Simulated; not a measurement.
All-electron atom: Re in [Xe] 4f14 5d7 (not the ground configuration). Calculated with a radial shooting solver on a logarithmic mesh with Libxc functionals: scalar-relativistic Kohn-Sham, r2SCAN, spin-unpolarised, spherical densities, finite nucleus; meta-GGA in the generalised Kohn-Sham scheme; Fermi nuclear charge, rms radius 5.3698 fm.

Normalised radial functions P(r) = r R(r), r in bohr:

```
   r/bohr * 5p (the largest magnitude, 1.04, reaches the edge; | marks zero)
 0.002206                             *
 0.003426                             *
 0.005362                             |*
 0.008393                             |*
  0.01303                             |  *
   0.0204                             |    *
  0.03192                             |      *
  0.04997                             |     *
  0.07758                             *
   0.1214                     *       |
   0.1901                       *     |
   0.2951                             |         *
   0.4619                             |         *
    0.723             *               |
    1.132  *                          |
    1.757              *              |
     2.75                          *  |
    4.304                             *
    6.683                             *
```

5p: eigenvalue -44.518 eV, 3 radial nodes at r = 0.0777, 0.225, 0.559 bohr, <r> = 1.22 bohr, 90 % of the charge inside 1.79 bohr.

Timing: the run behind this needed 0.16 s (wall time) on one thread (processor not recorded).
